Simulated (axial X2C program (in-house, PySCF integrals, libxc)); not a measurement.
RaC⁺: cheaper levels and CCSD(T), with spin–orbit coupling

Computed with an in-house relativistic program for diatomic molecules. Two-component (2c) means X2C with spin–orbit coupling and atomic mean-field two-electron Coulomb and Gaunt terms. Basis: Ra dyall-cv3z [15s17p11d7f1g], C dyall-v3z [7s6p2d1f] (cores contracted in-house); Gaussian nuclei, density fitting, unrestricted open shells. Masses: Ra 226.025 u, C 12.000 u.

State: Ω = 3/2 (⟨Sz⟩ = 1.50, ⟨Lz⟩ = 0.00 at HF); fragments Ra+ + C.

```csv
level,Re (Å),ωe (cm⁻¹),De (eV)
PBE0,2.490,463.4,2.58
HF,2.556,459.6,1.68
MP2,2.508,465.5,2.24
CCSD,2.517,460.0,2.12
BHandHLYP,2.508,462.2,2.06
```

Correlated methods: 13 electrons correlated (number of frozen shells: Ra 5 s, 4 p, 3 d, 1 f; C 1 s), 278 virtual spin orbitals or spinors in MP2, 90 natural virtuals in coupled cluster.

CCSD(T), same Hamiltonian and basis:

Re = 2.516 Å, ωe = 458.5 cm⁻¹, De = 2.16 eV; T1 = 0.013 (Lee–Taylor normalisation).

Task: Give the differences from CCSD(T) in the columns below.

Result: 

```csv
level,ΔRe (Å),Δωe (cm⁻¹),ΔDe (eV)
PBE0,-0.026,5,0.42
HF,0.040,1,-0.48
MP2,-0.008,7,0.08
CCSD,0.001,2,-0.04
BHandHLYP,-0.008,4,-0.10
```

The state is one determinant whose occupation by symmetry is held fixed; it was picked as the lowest of a PBE0 search that is not exhaustive. Dissociation energies refer to the lowest single-determinant-based atoms at the same level and basis. Density functionals use the spin component along the axis (collinear). CCSD and (T) use frozen natural virtuals with an MP2 correction for the truncation; (T) itself is uncorrected, so its De runs slightly low. The 2c atoms are single determinants rather than J levels; their spin–orbit lowering is only partly caught, and De is too large by that part. This holds for PBE0, MP2, CCSD, BHandHLYP, CCSD(T). Without a current term, density functionals place determinants with orbital angular momentum somewhat too high. With several unpaired electrons one determinant need not be a pure state. This is the top spin component of a Σ state; components of lower Ω are not single determinants and can lie lower.

Timing: 5 timed runs behind this (inputs of 2 atoms) took 12 to 41 s of wall time each (median 14 s), on one thread of Arm Neoverse V2. The hosts were shared with other jobs.
